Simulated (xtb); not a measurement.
xtb input (GFN2-xTB):

```bash
xtb mol.xyz --gfn 2 --sp --chrg -1 --uhf 0
```
mol.xyz:
```
4

C     -1.34796582     0.03981920    -0.06100352
F     -1.91407761    -0.32410772     1.07668877
F     -1.82888146    -0.69571646    -1.04841252
I      0.78819673     0.16866986     0.00210443
```

Output:

```
           -------------------------------------------------
          |                Calculation Setup                |
           -------------------------------------------------

           -------------------------------------------------
          |                 G F N 2 - x T B                 |
           -------------------------------------------------

        Reference                      10.1021/acs.jctc.8b01176
      * Hamiltonian:
        H0-scaling (s, p, d)           1.850000    2.230000    2.230000
        zeta-weighting                 0.500000
      * Dispersion:
        s8                             2.700000
        a1                             0.520000
        a2                             5.000000
        s9                             5.000000
      * Repulsion:
        kExp                           1.500000    1.000000
        rExp                           1.000000
      * Coulomb:
        alpha                          2.000000
        third order                    shell-resolved
        anisotropic                    true
        a3                             3.000000
        a5                             4.000000
        cn-shift                       1.200000
        cn-exp                         4.000000
        max-rad                        5.000000

          ...................................................
          :                      SETUP                      :
          :.................................................:
          :  # basis functions                  22          :
          :  # atomic orbitals                  21          :
          :  # shells                            9          :
          :  # electrons                        26          :
          :  max. iterations                   250          :
          :  Hamiltonian                  GFN2-xTB          :
          :  restarted?                      false          :
          :  GBSA solvation                  false          :
          :  PC potential                    false          :
          :  electronic temp.          300.0000000     K    :
          :  accuracy                    1.0000000          :
          :  -> integral cutoff          0.2500000E+02      :
          :  -> integral neglect         0.1000000E-07      :
          :  -> SCF convergence          0.1000000E-05 Eh   :
          :  -> wf. convergence          0.1000000E-03 e    :
          :  Broyden damping             0.4000000          :
          :  net charge                         -1          :
          :  unpaired electrons                  0          :
          ...................................................

 iter      E             dE          RMSdq      gap      omega  full diag
   1    -15.6095391 -0.156095E+02  0.102E+01    3.63       0.0  T
   2    -15.6116252 -0.208604E-02  0.522E+00    3.51       1.0  T
   3    -15.6122028 -0.577681E-03  0.154E+00    3.52       1.0  T
   4    -15.6123970 -0.194140E-03  0.908E-01    3.48       1.0  T
   5    -15.6125351 -0.138158E-03  0.348E-01    3.50       1.0  T
   6    -15.6125737 -0.385363E-04  0.168E-01    3.48       1.0  T
   7    -15.6125767 -0.306614E-05  0.176E-02    3.47       2.8  T
   8    -15.6125769 -0.202414E-06  0.740E-03    3.47       6.8  T
   9    -15.6125769 -0.352233E-08  0.274E-03    3.47      18.3  T
  10    -15.6125769 -0.237263E-08  0.113E-03    3.47      44.1  T
  11    -15.6125769 -0.219744E-09  0.182E-04    3.47     274.5  T
  12    -15.6125769 -0.734879E-11  0.358E-05    3.47    1397.5  T

   *** convergence criteria satisfied after 12 iterations ***

         #    Occupation            Energy/Eh            Energy/eV
      -------------------------------------------------------------
         1        2.0000           -0.6124272             -16.6650
       ...           ...                  ...                  ...
         7        2.0000           -0.3217313              -8.7548
         8        2.0000           -0.2915842              -7.9344
         9        2.0000           -0.2818887              -7.6706
        10        2.0000           -0.2472457              -6.7279
        11        2.0000           -0.2037700              -5.5449
        12        2.0000           -0.2003370              -5.4514
        13        2.0000           -0.1004180              -2.7325 (HOMO)
        14                          0.0272497               0.7415 (LUMO)
        15                          0.2577373               7.0134
        16                          0.2621163               7.1325
        17                          0.2769207               7.5354
        18                          0.2887352               7.8569
       ...                                ...                  ...
        21                          0.6334272              17.2364
      -------------------------------------------------------------
                  HL-Gap            0.1276677 Eh            3.4740 eV
             Fermi-level           -0.0365841 Eh           -0.9955 eV

 SCC (total)                   0 d,  0 h,  0 min,  0.003 sec
 SCC setup                      ...        0 min,  0.000 sec (  2.397%)
 Dispersion                     ...        0 min,  0.000 sec (  0.929%)
 classical contributions        ...        0 min,  0.000 sec (  0.458%)
 integral evaluation            ...        0 min,  0.000 sec ( 15.037%)
 iterations                     ...        0 min,  0.001 sec ( 56.037%)
 molecular gradient             ...        0 min,  0.001 sec ( 21.131%)
 printout                       ...        0 min,  0.000 sec (  3.741%)

         :::::::::::::::::::::::::::::::::::::::::::::::::::::
         ::                     SUMMARY                     ::
         :::::::::::::::::::::::::::::::::::::::::::::::::::::
         :: total energy             -15.580789261022 Eh    ::
         :: gradient norm              0.152975657093 Eh/a0 ::
         :: HOMO-LUMO gap              3.474016133044 eV    ::
         ::.................................................::
         :: SCC energy               -15.612576875992 Eh    ::
         :: -> isotropic ES            0.148459473860 Eh    ::
         :: -> anisotropic ES         -0.011053645839 Eh    ::
         :: -> anisotropic XC         -0.013943804730 Eh    ::
         :: -> dispersion             -0.002261832796 Eh    ::
         :: repulsion energy           0.031787614970 Eh    ::
         :: add. restraining           0.000000000000 Eh    ::
         :: total charge              -1.000000000000 e     ::
         :::::::::::::::::::::::::::::::::::::::::::::::::::::

           -------------------------------------------------
          |                Property Printout                |
           -------------------------------------------------

    * Orbital Energies and Occupations

         #    Occupation            Energy/Eh            Energy/eV
      -------------------------------------------------------------
         1        2.0000           -0.6124272             -16.6650
         2        2.0000           -0.6046145             -16.4524
         3        2.0000           -0.5111636             -13.9095
         4        2.0000           -0.3813035             -10.3758
         5        2.0000           -0.3420668              -9.3081
         6        2.0000           -0.3289821              -8.9521
         7        2.0000           -0.3217313              -8.7548
         8        2.0000           -0.2915842              -7.9344
         9        2.0000           -0.2818887              -7.6706
        10        2.0000           -0.2472457              -6.7279
        11        2.0000           -0.2037700              -5.5449
        12        2.0000           -0.2003370              -5.4514
Note: The following floating-point exceptions are signalling: IEEE_DENORMAL
normal termination of xtb
        13        2.0000           -0.1004180              -2.7325 (HOMO)
        14                          0.0272497               0.7415 (LUMO)
        15                          0.2577373               7.0134
        16                          0.2621163               7.1325
        17                          0.2769207               7.5354
        18                          0.2887352               7.8569
        19                          0.4330574              11.7841
        20                          0.4420047              12.0276
        21                          0.6334272              17.2364
      -------------------------------------------------------------
                  HL-Gap            0.1276677 Eh            3.4740 eV
             Fermi-level           -0.0365841 Eh           -0.9955 eV

     #   Z          covCN         q      C6AA      α(0)
     1   6 C        2.525     0.085    26.214     8.366
     2   9 F        0.856    -0.319    12.535     4.183
     3   9 F        0.856    -0.319    12.535     4.183
     4  53 I        1.094    -0.446   406.446    34.802

 Mol. C6AA /au·bohr⁶  :       1027.374921
 Mol. C8AA /au·bohr⁸  :      61772.020278
 Mol. α(0) /au        :         51.533735

Wiberg/Mayer (AO) data.
largest (>0.10) Wiberg bond orders for each atom

 ---------------------------------------------------------------------------
     #   Z sym  total        # sym  WBO       # sym  WBO       # sym  WBO
 ---------------------------------------------------------------------------
     1   6 C    2.806 --     4 I    0.947     3 F    0.929     2 F    0.929
     2   9 F    1.006 --     1 C    0.929
     3   9 F    1.006 --     1 C    0.929
     4  53 I    1.033 --     1 C    0.947
 ---------------------------------------------------------------------------

Topologies differ in total number of bonds
Writing topology from bond orders to xtbtopo.mol

molecular dipole:
                 x           y           z       tot (Debye)
 q only:        1.376       0.479      -0.029
   full:        0.620      -0.149       0.051       1.626
molecular quadrupole (traceless):
                xx          xy          yy          xz          yz          zz
 q only:       -6.783      -3.577       4.783       0.278      -0.652       1.999
  q+dip:       -9.845      -2.873       6.943      -0.003      -0.848       2.902
   full:       -8.843      -2.359       5.947      -0.054      -0.648       2.896

           -------------------------------------------------
          | TOTAL ENERGY              -15.580789261022 Eh   |
          | GRADIENT NORM               0.152975657093 Eh/α |
          | HOMO-LUMO GAP               3.474016133044 eV   |
           -------------------------------------------------

------------------------------------------------------------------------
------------------------------------------------------------------------
 total:
 SCF:
```

This state (charge -1, singlet) is run at the relaxed geometry of the species with charge 0 and multiplicity 2.
